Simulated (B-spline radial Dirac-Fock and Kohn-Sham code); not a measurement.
A summary of the ionisation energies of astatine (Z = 85) against charge, from ΔSCF Dirac-Fock with Breit, self-energy and vacuum polarisation, finite nucleus, configuration average and from the NIST table. The largest relative steps of the computed values, from charge +5 on, come at At⁵⁺ (80 electrons left, 46.79 to 71.84 eV); At⁷⁺ (78 electrons left, 85.08 to 131.8 eV); At⁵⁷⁺ (28 electrons left, 3648.7 to 6027.8 eV); At⁷⁵⁺ (10 electrons left, 9993.9 to 22101.0 eV). The median of |NIST − computed| / NIST over the 83 ions is 1.26 %.

```tsv
charge	computed (eV)	NIST (eV)
0	9.84	9.31751
5	71.84	72
10	193.5	192.1
15	307.0	311
20	533.2	540
25	842.8	790
30	1121.1	1120
35	1426.8	1450
40	2025.1	2007
45	2349.6	2373
50	2974.4	2905
55	3573.2	3573
60	6498.9	6445
65	7315.7	7410
70	8714.3	8480
75	22101.0	21210
80	24221.0	26090
```
